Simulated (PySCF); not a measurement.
**How does the HOMO energy change from PBE0/pcSseg-0 to PBE0/cc-pVDZ?**

All runs: PySCF with density fitting, gas phase, non-relativistic, closed shells, each molecule at its own PBE0-D3(BJ)/def2-SVP geometry. Shieldings use GIAOs. Basis functions per molecule: 63–75 in pcSseg-0, 115–128 in cc-pVDZ.

HOMO energy (eV):

```
                 molecule  PBE0/pcSseg-0  PBE0/cc-pVDZ
           CC(F)(F)C1=CC1          -7.84         -7.40
               BP[SiH2]OC          -7.48             ?
            C=C(F)CC(=C)F          -7.65         -7.37
         FC(F)[C@H]1C=CC1          -7.88         -7.53
              CC[C@H](C)F          -8.86         -8.76
        C=C[C@@H]1CC1(F)F          -7.51         -7.17
FC[C@@]12C[C@@H]1[C@@H]2F          -8.13         -7.68
```

What should PBE0/cc-pVDZ give for `BP[SiH2]OC`?

The basis change moves the other 6 molecules by +0.33 eV on average (standard deviation 0.13), which puts `BP[SiH2]OC` at -7.48 + 0.33 = -7.15 eV. A straight line through the pairs, y = 1.164x + 1.64, gives -7.07 eV. The run gave -7.29 eV: the mean change misses by 0.14, the line by 0.22 eV.

Which of the two rules would one have trusted beforehand?

Leaving out each listed molecule in turn and predicting it from the rest, the mean change misses by 0.109 eV on average and the line by 0.174; so the mean change, and for `BP[SiH2]OC` it was the closer one.

Is the change the same for all, and does it alter the order of the molecules?

Among the 6 molecules with both values given it runs from +0.10 eV for `CC[C@H](C)F` to +0.45 eV for `FC[C@@]12C[C@@H]1[C@@H]2F`; `BP[SiH2]OC` moves by +0.19 eV, inside this range. The change is of one sign for all of them. No pair among the 6 changes order.

Neither level serves as a reference here, and other classes of molecule may behave otherwise.

Wall time of the runs with 13 to 14 atoms in the input: PBE0/pcSseg-0 NMR shielding (7 runs), 4.5 to 11 s each; PBE0/cc-pVDZ NMR shielding (7 runs), 7.9 to 22 s each. They ran on one thread of various Arm Neoverse processors (where recorded). This isn't a like-for-like benchmark. Some hosts were shared, so the times are rough.
